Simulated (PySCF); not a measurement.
The aim was a calculation of Cl, doublet with CCSD/pcseg-1 (PySCF).

PySCF was given this input:
```python
from pyscf import gto, scf, cc

mol = gto.M(
    atom='''
Cl    0.00000000    0.00000000    0.00000000
''',
    basis='pcseg-1',
    spin=1,
    verbose=4,
)

mf = scf.UHF(mol)
mf.kernel()

mycc = cc.CCSD(mf)
mycc.max_cycle = 3
mycc.kernel()
print('E(CCSD) = %.10f' % mycc.e_tot)
```

Output, abridged:

```
initial guess = minao
damping factor = 0
level_shift factor = 0
DIIS = <class 'pyscf.scf.diis.CDIIS'>
diis_start_cycle = 1
diis_space = 8
diis_damp = 0
SCF conv_tol = 1e-09
SCF conv_tol_grad = None
SCF max_cycles = 50
direct_scf = True
direct_scf_tol = 1e-13
number electrons alpha = 9  beta = 8
Set gradient conv threshold to 3.16228e-05
init E= -459.210835520271

cycle= 1 E= -459.428108174313  delta_E= -0.217  |g|= 0.088  |ddm|= 0.76
cycle= 2 E= -459.433695856516  delta_E= -0.00559  |g|= 0.0274  |ddm|= 0.116
cycle= 3 E= -459.434268005869  delta_E= -0.000572  |g|= 0.00671  |ddm|= 0.0436
cycle= 4 E= -459.434309040582  delta_E= -4.1e-05  |g|= 0.00123  |ddm|= 0.0127
cycle= 5 E= -459.434311151346  delta_E= -2.11e-06  |g|= 0.000318  |ddm|= 0.00374
cycle= 6 E= -459.43431131324  delta_E= -1.62e-07  |g|= 6.84e-05  |ddm|= 0.00119
cycle= 7 E= -459.434311321869  delta_E= -8.63e-09  |g|= 1.2e-05  |ddm|= 0.000268
cycle= 8 E= -459.434311322117  delta_E= -2.48e-10  |g|= 5.87e-07  |ddm|= 5.04e-05
Extra cycle  E= -459.434311322118  delta_E= -4.55e-13  |g|= 1.54e-07  |ddm|= 1.38e-06
converged SCF energy = -459.434311322118  <S^2> = 0.7558218  2S+1 = 2.0058133

******** <class 'pyscf.cc.uccsd.UCCSD'> ********
CC2 = 0
CCSD nocc = (np.int64(9), np.int64(8)), nmo = (18, 18)
max_cycle = 3
direct = 0
conv_tol = 1e-07
conv_tol_normt = 1e-06
diis_space = 6
diis_start_cycle = 0
diis_start_energy_diff = 1e+09
Init t2, MP2 energy = -0.111080916317528
Init E_corr(UCCSD) = -0.111080916317547
cycle = 1  E_corr(UCCSD) = -0.123777506794726  dE = -0.0126965905  norm(t1,t2) = 0.0312493
cycle = 2  E_corr(UCCSD) = -0.12607164646302  dE = -0.00229413967  norm(t1,t2) = 0.00982396
cycle = 3  E_corr(UCCSD) = -0.127064754831065  dE = -0.000993108368  norm(t1,t2) = 0.00377474
UCCSD not converged
E(UCCSD) = -459.5613760769486  E_corr = -0.1270647548310654
E(CCSD) = -459.5613760769
```

### Question
Diagnose this run.

### Answer
mycc.max_cycle is too small. The run doesn't converge: `UCCSD not converged`. Mend: leave the default.
```diff
 mycc = cc.CCSD(mf)
-mycc.max_cycle = 3
 mycc.kernel()
```
The mended run converges to -459.56136 Eh.
